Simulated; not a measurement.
Q: Excited configurations of At IV: one electron is placed in a higher orbital outside [Hg] 6p1. The ground configuration is [Hg] 6p2. Method: Dirac Kohn-Sham, PBE, spin-unpolarised, spherical densities, point nucleus; open shells are shared between the two j in proportion to 2j + 1; computed with a radial shooting solver on a logarithmic mesh with Libxc functionals. Excitation = E - E(ground); binding = E(ion) - E, where the ion is the core of charge +4; n* = 4/sqrt(2 binding) in atomic units, and the quantum defect is n - n*. Eigenvalue and <r> are those of j = l + 1/2.

| outer orbital | excitation (eV) | binding (eV) | n* | quantum defect | eigenvalue (eV) | <r> (bohr) |
|---|---|---|---|---|---|---|
| 5f | 19.348 | 18.077 | 3.470 | 1.530 | -13.974 | 2.775 |
| 6d | 15.405 | 22.020 | 3.144 | 2.856 | -18.474 | 3.213 |
| 6f | 26.108 | 11.316 | 4.386 | 1.614 | -9.682 | 5.801 |
| 7s | 15.440 | 21.984 | 3.147 | 3.853 | -19.390 | 3.863 |
| 7p | 19.738 | 17.687 | 3.508 | 3.492 | -15.235 | 4.668 |
| 7f | 29.730 | 7.695 | 5.319 | 1.681 | -6.710 | 9.328 |

Estimate the row for 7d.

A: excitation (eV) 24.906; binding (eV) 12.518; n* 4.170; quantum defect 2.830; eigenvalue (eV) -10.957; <r> (bohr) 6.068. The Delta-SCF ionisation energy is 37.425 eV (NIST Atomic Spectra Database: 39.650 eV, semi-empirical). Self-interaction in the functional shifts the binding energies and quantum defects, so they are the method's values and not measured ones. Spin polarisation and multiplet splitting are left out, so open shells lie too high by an amount that depends on their filling. Sharing an open shell by 2j + 1 raises it above the true ground level by a part of the spin-orbit splitting, which enters the differences from NIST.

Beside tabulated values, note that spin-unpolarised runs miss the spin-polarisation part of the exchange energy of open shells.

Time and hardware: 9 timed runs behind this took 0.21 to 0.24 s of wall time each (median 0.23 s), on one thread (processor not recorded).
